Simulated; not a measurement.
Consider the ligand exchange at the In–O bond: `[NH2][In]([NH2])[O][SiH3]` + CH₃OH → `C[O][In]([NH2])[NH2]` + silanol.

Program: an electronic-structure code. Geometries: PBE0-D4/def2-TZVP. ΔE: electronic, gas phase. CBS: MP2 limit from def2 TZ/QZ plus the TZ coupled-cluster correction, frozen cores. This one scheme is used for every species. Functionals use def2-TZVPP. def2 core potentials past Kr. For In outer-core shells are correlated without core-valence functions, which leaves a few kJ/mol of doubt a bond. Each species was taken in one conformer, which may not be the lowest.

```
             level  ΔE (kJ/mol)
        r2SCANh-D4         29.4
RPA@PBE/def2-TZVPP         30.4
    MP2/def2-TZVPP         30.9
    CCSD/CBS(def2)         32.7
```

Q: What does CCSD(T)/CBS give? (An estimate is asked.)

A: Computed: +31.5 kJ/mol. The listed levels differ from it by -2.1, -1.1, -0.6, 1.2 kJ/mol.

Largest T1 diagnostic among the species: 0.015.

From r2SCAN to r2SCAN0 (25 % exact exchange), in def2-TZVPP and without D4, ΔE moves by +3.5 kJ/mol. In def2-TZVPP, CCSD(T) changes the Hartree–Fock value by −6.4 kJ/mol (the triples alone add −1.2 kJ/mol) and MP2 changes it by −7.0 kJ/mol. Leaving LDA and LC-ωPBE aside and taking each functional with its dispersion term where it has one, the values, not all of them listed here, spread over 10.9 kJ/mol, from revPBE-D4 to BHLYP-D4.

CCSD(T)/CBS has its own doubt, a few kJ/mol and more with outer-core shells, so smaller differences from it don't rank the levels.

Wall times of runs on species here (6 to 12 atoms): revPBE-D4/def2-TZVPP single point (4 runs), 0.8 to 2.4 s each; PBE0-D4/def2-TZVPP single point (4 runs), 1 to 3.6 s each; r2SCANh-D4/def2-TZVPP single point (4 runs), 1.9 to 7 s each; CCSD(T)/def2-TZVPP single point (4 runs), 5.5 s to 7.2 min each. They ran on 2 to 4 threads of Arm Neoverse V1 or Intel Xeon Platinum 8488C (where recorded). Some hosts were shared with other jobs. The program was a development build.
